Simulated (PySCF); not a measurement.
C₄H₁₁Ge, doublet, at a GFN2-xTB geometry. Base run: PySCF with DF-PBE0/def2-SV(P).

Input for PySCF:
```python
from pyscf import gto, scf, dft

mol = gto.M(
    atom='''
C    -2.64509331   -0.82276541   -0.81047347
C    -1.42095029   -0.01714804   -0.67035448
C    -1.68742994    1.30634504    0.03801803
C    -0.36712574   -0.84309364    0.10748349
Ge    1.38766062    0.04858949    0.28047059
H    -3.42863532   -0.74836609   -0.08099224
H    -2.68584290   -1.62846416   -1.51839678
H    -0.99803285    0.18557672   -1.66427522
H    -2.44732141    1.87474809   -0.49348440
H    -2.03392437    1.12874667    1.05412618
H    -0.77504129    1.90166158    0.08030528
H    -0.75677919   -1.07860124    1.09974964
H    -0.21655203   -1.79553859   -0.40591313
H     1.42513809    1.07730803    1.36588330
H     2.46336539   -0.94465778    0.59334479
H     1.77208197    0.73269508   -0.99344755
''',
    basis='def2-sv(p)',
    spin=1,
    verbose=4,
)

mf = dft.UKS(mol)
mf.xc = 'pbe0'
mf = mf.density_fit(auxbasis='def2-universal-jkfit')
mf.kernel()
```

Variants of this job, named by their change:

```json
[
 {"change": "base", "ΔE vs base (eV)": "0.00", "<S^2>": "0.755", "SCF cycles": "11", "dipole (D)": "0.62"},
 {"change": "charge = 0; multiplicity = 4", "ΔE vs base (eV)": "7.95", "<S^2>": "3.759", "SCF cycles": "16", "dipole (D)": "3.21"},
 {"change": "charge = 1; multiplicity = 3; reference = restricted open-shell", "ΔE vs base (eV)": "10.55", "<S^2>": "2.000", "SCF cycles": "14", "dipole (D)": "-"},
 {"change": "charge = 0; multiplicity = 6; reference = restricted open-shell", "ΔE vs base (eV)": "16.33", "<S^2>": "8.750", "SCF cycles": "25", "dipole (D)": "3.20"},
 {"change": "reference = restricted open-shell", "ΔE vs base (eV)": "0.05", "<S^2>": "0.750", "SCF cycles": "10", "dipole (D)": "0.62"},
 {"change": "charge = 1; multiplicity = 1", "ΔE vs base (eV)": "8.11", "<S^2>": "0.000", "SCF cycles": "11", "dipole (D)": "-"},
 {"change": "charge = 2; multiplicity = 2; reference = restricted open-shell", "ΔE vs base (eV)": "23.71", "<S^2>": "0.750", "SCF cycles": "20", "dipole (D)": "-"},
 {"change": "charge = 1; multiplicity = 3", "ΔE vs base (eV)": "10.47", "<S^2>": "2.008", "SCF cycles": "18", "dipole (D)": "-"},
 {"change": "charge = 2; multiplicity = 2", "ΔE vs base (eV)": "23.67", "<S^2>": "0.758", "SCF cycles": "19", "dipole (D)": "-"},
 {"change": "charge = 0; multiplicity = 6", "ΔE vs base (eV)": "16.26", "<S^2>": "8.759", "SCF cycles": "24", "dipole (D)": "2.70"},
 {"change": "charge = -1; multiplicity = 1", "ΔE vs base (eV)": "0.73", "<S^2>": "0.000", "SCF cycles": "12", "dipole (D)": "-"}
]
```

Open shells are given as the SCF converged; they aren't shown to be the lowest states, and a large step between rows can be another state.

All states are at the same geometry, so the differences are vertical. Another spin state of an ion may lie lower. Anions depend strongly on diffuse functions, and one that lies above the neutral species isn't bound at this level. A row whose <S^2> is well above S(S+1) is a mixture of spin states.
